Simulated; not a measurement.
Program: an electronic-structure code.

input.yaml

```yaml
crystal:
  periodic: [false, false, false]
  atoms:
    - { symbol: Si, position_ang: [-0.366, 0.383, -0.8973] }
    - { symbol: Cl, position_ang: [2.0681, 0.929, -0.8394] }
    - { symbol: Cl, position_ang: [0.0498, -1.0139, -2.2757] }
    - { symbol: Cl, position_ang: [-2.4388, 0.1104, -0.7277] }
    - { symbol: H, position_ang: [-0.4267, 1.8222, -1.0115] }
    - { symbol: H, position_ang: [1.1701, 0.0916, 0.4092] }
    - { symbol: C, position_ang: [0.0657, -0.4449, 1.0677] }
    - { symbol: H, position_ang: [-0.9947, -0.6192, 1.2248] }
    - { symbol: H, position_ang: [0.3482, 0.173, 1.9215] }
    - { symbol: H, position_ang: [0.5243, -1.4313, 1.1284] }
basis:
  gaussian: { orbitals: def2-SVP }
hamiltonian:
  xc: hf
neb:
  order_check: false
  images: 5
  f_tol: 0.05
  max_iterations: 8
  final_atoms:
    - { symbol: Si, position_ang: [-0.366, 0.383, -0.8973] }
    - { symbol: Cl, position_ang: [2.0681, 0.929, -0.8394] }
    - { symbol: Cl, position_ang: [0.0498, -1.0139, -2.2757] }
    - { symbol: Cl, position_ang: [-2.4388, 0.1104, -0.7277] }
    - { symbol: H, position_ang: [-0.4267, 1.8222, -1.0115] }
    - { symbol: H, position_ang: [1.1701, 0.0916, 0.4092] }
    - { symbol: C, position_ang: [0.0657, -0.4449, 1.0677] }
    - { symbol: H, position_ang: [-0.9947, -0.6192, 1.2248] }
    - { symbol: H, position_ang: [0.3482, 0.173, 1.9215] }
    - { symbol: H, position_ang: [0.5243, -1.4313, 1.1284] }
  initial_path: idpp
  optimiser: quickmin
```

Run as:

```bash
$ dft run input.yaml --threads 2 --pin off --max-ram 3072MiB --backend cpu --events-out ev --progress --plain --runs-dir out
```

What happens when this is run?

The input was rejected before any iteration.

```
Error: YAML parse error: error: line 35 column 14: unknown variant `quickmin`, expected one of quadratic_models, fire, lbfgs
  --> <input>:35:14
   |
33 |     - { symbol: H, position_ang: [0.5243, -1.4313, 1.1284] }
34 |   initial_path: idpp
35 |   optimiser: quickmin
   |              ^ unknown variant `quickmin`, expected one of quadratic_models, fire, lbfgs
```

The run behind this (10 atoms in its input) lasted 0.02 s of wall time on 2 threads of Arm Neoverse V2. The host was shared, and the program was a development build.
